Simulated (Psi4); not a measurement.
C$_{3}$H$_{3}$F$_{3}$ (SMILES F/C=C\C(F)F), singlet, at a GFN2-xTB geometry. Base run: CCSD(T)/cc-pVDZ (Psi4).

Input for Psi4:
```
memory 2 GB

molecule mol {
0 1
F    -1.798754    1.171437   -0.491576
C    -1.651994    0.158009    0.363205
C    -0.495275   -0.450400    0.550707
C     0.763124   -0.071613   -0.169002
F     1.732331    0.269328    0.718097
F     1.251034   -1.132439   -0.861202
H    -2.576235   -0.089558    0.864609
H    -0.414099   -1.265952    1.249842
H     0.633710    0.764607   -0.871782
}

set {
  basis cc-pvdz
  reference rhf
  freeze_core true
}

energy('ccsd(t)')
print_variables()
```

Variants of this job, named by their change:

```csv
change,ΔE vs base (mEh),MP2 correlation (Eh),basis functions,core-seconds (rough)
base,0.000,-0.94546,99,200
method = fno-ccsd(t),0.000,-0.94546,99,100
method = dlpno-mp2,58.734,-0.94514,99,7
method = mp2,58.542,-0.94533,99,5
method = mp4,-2.796,-0.94546,99,70
method = mp3,37.447,-0.94533,99,10
method = qcisd(t),-1.055,-0.94546,99,100
method = ccsd,24.407,-0.94546,99,100
```
